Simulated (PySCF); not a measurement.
# PaC: frontier orbitals

PBE at R = 1.878 Å; PySCF, spin-free X2C with a Gaussian nucleus, basis sets Pa ANO-RCC-VDZP, C ANO-RCC-VDZP. State: quartet, about 1.8 electrons in the 5f shell (Mulliken), real f orbitals that mix terms. Only the outer orbitals are listed, counted within each symmetry.

```tsv
spin	orbital	occ.	ε (eV)	on Pa (%)	main shells (%)
α	17σ	1	-10.45	32	68 C s, 15 Pa d
α	10π	1	-4.81	52	48 C p, 35 Pa d, 17 Pa f
α	18σ	1	-4.76	46	49 C p, 18 Pa f, 14 Pa d
α	10π	1	-4.71	51	49 C p, 35 Pa d, 16 Pa f
α	19σ	1	-4.02	97	76 Pa s, 13 Pa d, 8 Pa p
α	2φ	1	-3.16	100	85 Pa f, 14 Pa d
α	5δ	0	-3.09	99	62 Pa f, 33 Pa d
α	11π	0	-3.07	100	68 Pa f, 30 Pa d
α	5δ	0	-3.07	100	61 Pa f, 39 Pa d
β	9π	1	-21.78	99	99 Pa p
β	17σ	1	-9.58	34	66 C s, 16 Pa d, 9 Pa s
β	10π	1	-4.50	50	49 C p, 31 Pa d, 19 Pa f
β	10π	1	-4.37	49	51 C p, 33 Pa d, 15 Pa f
β	18σ	0	-3.22	61	38 C p, 28 Pa f, 14 Pa p
β	19σ	0	-2.98	93	72 Pa s, 12 Pa p, 9 Pa d
β	11π	0	-2.41	100	71 Pa f, 28 Pa d
```

**Question.** Which are the highest filled and the lowest empty level, where do they sit, and how wide is the gap?

**Answer.** Highest filled α 2φ at -3.16 eV (in %: 85 Pa f, 14 Pa d); lowest empty β 18σ at -3.22 eV (in %: 38 C p, 28 Pa f, 14 Pa p); the gap at PBE is -0.06 eV.

```
bond order (Mayer)                              : 3.31
⟨S²⟩                                            : 3.758
charge on Pa (Mulliken, basis-dependent)        : 0.20
charge on Pa (Löwdin, basis-dependent)          : 0.24
dipole moment (positive dipole means Pa(−)C(+)) : -4.27 D
```

These are scalar-relativistic numbers at best; spin–orbit coupling would shift them, the dissociation energy most. Counting both spins, an empty level lies below a filled one in this solution, because spin and occupation are held. The state is the lowest single determinant that the PBE0 search found; with open d or f shells the true ground state can be another one.
